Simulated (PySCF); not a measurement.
These are TPSSh-D3(BJ)/def2-TZVP // BP86-D3(BJ)/def2-SVP in PySCF values and carry that method's errors. All species are isolated molecules in the gas phase. One relaxed conformer stands for a flexible species; it need not be the lowest. 

Reference species: [Ti(OCH3)2(SH)2] (neutral, multiplicity 1).

```json
{
  "mean_distance_from_the_central_atom_to_its_bonded_neighbours": "2.044 Å",
  "charge on the central atom (meta-Löwdin)": "1.19 e",
  "coordination_number": "4"
}
```

Changed species: [Ti(OCH3)4] (0 of 4 OCH3 replaced by SH; the reference has 2 of 4 OCH3 replaced by SH).

**Question.** Give the shifts of the mean distance from the central atom to its bonded neighbours, charge on the central atom (meta-Löwdin) and coordination number.

**Answer.** the mean distance from the central atom to its bonded neighbours falls by 0.243 Å, to 1.801 Å; the charge on the central atom (meta-Löwdin) rises by 0.19 e, to 1.38 e; the coordination number is nearly the same.
